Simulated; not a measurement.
All-electron atom: U23+ in [Xe] 4f14 5d1. All-electron calculation, scalar-relativistic Kohn-Sham, LDA (Slater exchange, VWN5 correlation), spin-polarised, spherical densities, finite nucleus; open shells are filled with parallel spins first (spin-orbit coupling, left out, can overturn this in heavy ions); Fermi nuclear charge, rms radius 5.8571 fm. Program: a radial shooting solver on a logarithmic mesh with Libxc functionals.

Normalised radial functions P(r) = r R(r), r in bohr:

r	5p down	5d down
0.000547	0.0022	0.0000
0.0007122	0.0034	0.0000
0.0009349	0.0053	0.0000
0.001217	0.0080	0.0001
0.001585	0.0122	0.0001
0.002064	0.0186	0.0002
0.002709	0.0285	0.0004
0.003528	0.0430	0.0009
0.004593	0.0642	0.0017
0.005981	0.0948	0.0035
0.007851	0.1391	0.0070
0.01022	0.1968	0.0137
0.01331	0.2685	0.0263
0.01747	0.3504	0.0503
0.02275	0.4201	0.0913
0.02963	0.4474	0.1584
0.03858	0.3865	0.2585
0.05063	0.1875	0.3923
0.06593	-0.1333	0.5219
0.08585	-0.4738	0.5808
0.1118	-0.6169	0.4685
0.1467	-0.3361	0.1024
0.1911	0.3022	-0.4131
0.2488	0.8365	-0.7905
0.324	0.6870	-0.6705
0.4252	-0.2456	0.0581
0.5537	-1.2082	0.9432
0.721	-1.4472	1.3754
0.9464	-0.9268	1.0894
1.232	-0.3343	0.5058
1.605	-0.0615	0.1274
2.089	-0.0049	0.0151

5p down: eigenvalue -689.51 eV, 3 radial nodes at r = 0.0596, 0.170, 0.400 bohr, <r> = 0.696 bohr, 90 % of the charge inside 0.976 bohr. 5d down (empty): eigenvalue -565.84 eV, 2 radial nodes at r = 0.155, 0.418 bohr, <r> = 0.762 bohr, 90 % of the charge inside 1.08 bohr.

Timing: the run behind this needed 0.27 s of wall time on one thread (processor not recorded).
